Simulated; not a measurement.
Computed order of ionisation of calcium. At each step one electron was removed from each of the four highest sub-shells of the ion before, moves of one valence electron (up to charge 6) and the configuration listed by NIST were tried, and the lowest configuration was kept. All-electron calculation, scalar-relativistic Kohn-Sham, PBE, spin-polarised, spherical densities, finite nucleus; Fermi nuclear charge, rms radius of each element as measured or else 0.836 A^(1/3) + 0.57 fm. Program: a radial shooting solver on a logarithmic mesh with Libxc functionals. Open shells are filled with parallel spins first.

species  lowest configuration found  NIST configuration  margin to the next tried (eV)  IE (eV)  NIST IE (eV)       kind
Ca                         [Ar] 4s2                same                          1.814    6.092         6.113       exp.
Ca+                        [Ar] 4s1                same                          1.427   12.038        11.872       exp.
Ca2+                           [Ar]                same                         29.881   50.914        50.913       exp.
Ca3+                   [Ne] 3s2 3p5                same                         19.639   67.197        67.273  semi-emp.
Ca4+                   [Ne] 3s2 3p4                same                         20.051   84.073          84.3  semi-emp.
Ca5+                   [Ne] 3s2 3p3                same                         20.411   107.92         108.8  semi-emp.
Ca6+                   [Ne] 3s2 3p2                same                         13.972   127.49         127.2  semi-emp.
Ca7+                   [Ne] 3s2 3p1                same                         15.766   147.40         147.2       exp.
Ca8+                       [Ne] 3s2                same                         18.115   188.58         188.5  semi-emp.
Ca9+                       [Ne] 3s1                same                         340.81   212.49        211.28  semi-emp.
Ca10+                          [Ne]                same                         347.52   592.71         591.6  semi-emp.
Ca11+                  [He] 2s2 2p5                same                         74.061   659.06           658  semi-emp.
Ca12+                  [He] 2s2 2p4                same                         70.002   726.21           729  semi-emp.
Ca13+                  [He] 2s2 2p3                same                         65.494   820.79           817  semi-emp.

Reference values: NIST Atomic Spectra Database (exp. = measured, semi-emp. = semi-empirical, theory = theoretical value adopted there). Open shells are spherical and high-spin; term and fine-structure splittings are not resolved.

Time and hardware: 15 timed runs behind this took 0.11 to 4.4 s of wall time each (median 0.15 s), on one thread (processor not recorded).
